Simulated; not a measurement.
Someone proposes this structure and relaxes it. CH2ClSi (charge +1), drawn as C=[Si+]Cl.

```xyz
5

Si     0.7949    -0.0961     0.0130
Cl     2.8731    -0.3474     0.0469
C     -0.8640     0.1045    -0.0141
H     -1.5138    -0.7151     0.2720
H     -1.2903     1.0542    -0.3178
```
Charge +1, spin multiplicity 1.

Problem. Describe the outcome of relaxing it with PBE-D3(BJ)/def2-TZVP, restricted.

Solution. After 6 energy evaluations the energy has fallen by 4.91 kcal/mol and the intended bonds are there. The end point (C2v): first-order saddle, 234i cm⁻¹. The lowest imaginary mode moves mainly C3, Si1. The symmetry of the start probably held the run here.
Pushed off the saddle, the structure relaxes by a further 4.36 kcal/mol and now the bonds are those of the previous point (now against before: C–Si 1.74 against 1.68 Å; sorted bond angles differing by up to 42°). The end point (Cs): minimum.

Final geometry:
Distances (Å): Si1–Cl2 1.968, Si1–C3 1.741, C3–H4 1.103, C3–H5 1.103; angles (°): Cl2–Si1–C3 138.2, Si1–C3–H4 115.5, Si1–C3–H5 115.5, H4–C3–H5 113.3.

Bonds are judged by distance (1.2 times the sum of covalent radii, 1.32 for bridging hydrogen, 1.5 where pieces are held stiffly; atoms across a flat four-ring of two O, N, S or halogen bridges, and doubly bridged s-block atoms, are not joined).
